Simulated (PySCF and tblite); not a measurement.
Results of a calculation; reference values are marked as such.
C₅H₃F₃O, numbered as in [CH2:1]=[CH:2][C:3](=[O:4])[C:5]([F:6])=[C:7]([F:8])[F:9].

Level: B3LYP-D3(BJ)/def2-SVP (IEF-PCM, acetone)//GFN2-xTB, thermal terms from GFN2-xTB, symmetry numbers and mirror pairs counted. Conformers within 2.5 kcal/mol (GFN2-xTB free energy) were kept, 4 at most. (PySCF 2.14, tblite 0.8.)

Torsions listed: C1–C2–C3–O4, O4–C3–C5–F6. Of a mirror pair one member is shown.

| conformer | shape | symmetry | E(GFN2) kcal/mol |
| --- | --- | --- | --- |
| 1 | 0°, 180° | Cs | 0.00 |
| 2 | 148°, 165° | C1 (pair) | 1.89 |

Question: Which of these conformers is the most populated at 298.15 K, and with what share?

Answer: Conformer 1, about 98 %.

Question: Give the DFT energies and free energies relative to the lowest, and all weights.

Answer: 
```json
{"conformer": "1", "shape": "0°, 180°", "E(DFT) kcal/mol": "0.00", "G(298.15 K) kcal/mol": "0.00", "weight %": "98.0"}
{"conformer": "2", "shape": "148°, 165°", "E(DFT) kcal/mol": "2.69", "G(298.15 K) kcal/mol": "2.31", "weight %": "2.0"}
```

Question: How does its share change from 250 K to 350 K?

Answer: From 99 % to 96 %; the mixing entropy goes from 0.10 to 0.38 cal/(mol K).


Conformer gaps in def2-SVP on xTB geometries can be 2 kcal/mol too large for S=O, P=O and other polar bonds.

Time and hardware: the run behind this (12 atoms in its input) took 37 s of wall time on one thread of Arm Neoverse V2. The host was shared, so the time is rough.
